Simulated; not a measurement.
Series BCl2X: binding per atom (eV) at several levels, gas phase, relaxed structures. Core potentials for I in the def2 sets, no spin–orbit coupling. Binding counts from free atoms in the multiplicity of their measured ground term, without zero-point energy. The structures are stationary points that may keep the symmetry of their start. Correlated methods freeze inner cores and use unrestricted references for open shells.

| species | state | geometry | PBE-D4/def2-SVP | PBE-D4/def2-TZVP | PBE0-D4/def2-TZVP | MP2/def2-TZVP | CCSD(T)/def2-TZVPP |
| --- | --- | --- | --- | --- | --- | --- | --- |
| BCl2F | singlet | r2SCAN-D4/def2-TZVP | 4.30 | 4.19 | 4.08 | 4.15 | 3.91 |
| BCl2Br (BBrCl2) | singlet | B3LYP-D4/def2-SVP | 3.59 | 3.51 | 3.43 | 3.45 | 3.24 |
| BCl2H (BHCl2) | singlet | r2SCAN-D4/def2-TZVP | 3.55 | 3.50 | 3.45 | 3.42 | 3.31 |
| BCl2I (BICl2) | singlet | PBE0-D4/def2-SVP | 3.39 | 3.33 | 3.25 | 3.27 | 3.05 |
| BCl2(CN) (BCNCl2) | singlet | r2SCAN-D4/def2-SVP | 4.85 | 4.77 | 4.58 | 4.61 | 4.34 |
| BCl2(OH) (BCl2OH) | singlet | PBE0-D4/def2-TZVP | 4.21 | 4.14 | 4.04 | 4.06 | 3.89 |
| BCl2(NH2) (BNCl2H2) | singlet | PBE-D4/def2-TZVP | 3.98 | 3.93 | 3.85 | 3.78 | 3.68 |
| BCl2(CCH) (C2HBCl2) | singlet | B3LYP-D4/def2-SVP | 4.71 | 4.64 | 4.52 | 4.51 | 4.30 |
| BCl2(NCO) (BCNCl2O) | singlet | r2SCAN-D4/def2-SVP | 5.19 | 5.08 | 4.85 | 4.85 | 4.56 |
| BCl2Me (CH3BCl2) | singlet | PBE-D4/def2-SVP | 3.99 | 3.94 | 3.89 | 3.81 | 3.75 |
| BCl2(SiH3) (SiBH3Cl2) | singlet | PBE-D4/def2-SVP | 3.29 | 3.27 | 3.23 | 3.15 | 3.13 |
| BCl2(vinyl) (C2H3BCl2) | singlet | PBE-D4/def2-SVP | 4.36 | 4.30 | 4.23 | 4.15 | 4.06 |
| BCl2(SMe) (CH3BCl2S) | singlet | PBE0-D4/def2-SVP | 3.91 | 3.87 | 3.81 | 3.73 | 3.65 |
| BCl2(OMe) (CH3BCl2O) | singlet | B3LYP-D4/def2-SVP | 4.22 | 4.15 | 4.07 | 4.03 | 3.93 |

(1) Estimate the column for PBE0-D4/def2-SVP.

(1) BCl2F 4.16; BCl2Br (BBrCl2) 3.50; BCl2H (BHCl2) 3.49; BCl2I (BICl2) 3.30; BCl2(CN) (BCNCl2) 4.65; BCl2(OH) (BCl2OH) 4.10; BCl2(NH2) (BNCl2H2) 3.89; BCl2(CCH) (C2HBCl2) 4.58; BCl2(NCO) (BCNCl2O) 4.95; BCl2Me (CH3BCl2) 3.94; BCl2(SiH3) (SiBH3Cl2) 3.26; BCl2(vinyl) (C2H3BCl2) 4.29; BCl2(SMe) (CH3BCl2S) 3.84; BCl2(OMe) (CH3BCl2O) 4.13.

Time and hardware: 161 timed runs behind this (inputs of 4 to 8 atoms) needed 0.2 s to 11 min of wall time each (median 2.5 s), on 2 to 4 threads of various Arm Neoverse and Intel Xeon processors. Of these: PBE-D4/def2-SVP single point (14 runs, 4 to 8 atoms), 0.2 to 1.2 s each on 2 to 4 threads; PBE-D4/def2-TZVP relaxation (6 atoms), 2.5 s on 4 threads; PBE-D4/def2-SVP relaxation (3 runs, 7 to 8 atoms), 3.3 to 7 s each on 2 to 4 threads; CCSD(T)/def2-TZVPP single point (23 runs, 4 to 8 atoms), 3.5 s to 11 min each on 2 to 4 threads. The times give a sense of scale, and aren't a controlled comparison. The hosts were shared, and the program was a development build.
